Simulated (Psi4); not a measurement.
CH3S, charge -1, singlet, at a GFN2-xTB geometry (a gas-phase anion), with bond 4-1 at 2.0 times its length.

Input for Psi4:
```
memory 2 GB

molecule {
-1 1
C    -0.03158867    1.10849493    0.00618882
S     0.01982142   -0.69556393   -0.00388339
H    -1.06837494    1.46368151   -0.03291479
H     0.90121879    1.89392587    1.82921320
H     0.50594923    1.51316136   -0.85978488
}

set {
  basis 3-21g
}

energy('scf')
print_variables()
```

### Question
Predict the number of basis functions from HF/3-21G (Psi4 1.11).

### Answer
28

### Question
Estimate the nuclear repulsion energy that HF/3-21G returns for this input.

### Answer
45.6428 Eh

### Question
Predict the total energy from HF/3-21G.

### Answer
-869.606102 Ry

The highest occupied orbital lies at -0.065 Eh, so by Koopmans' theorem the extra electron is bound at this level. The run is restricted (closed-shell) HF, which tends to put stretched bonds too high in energy.
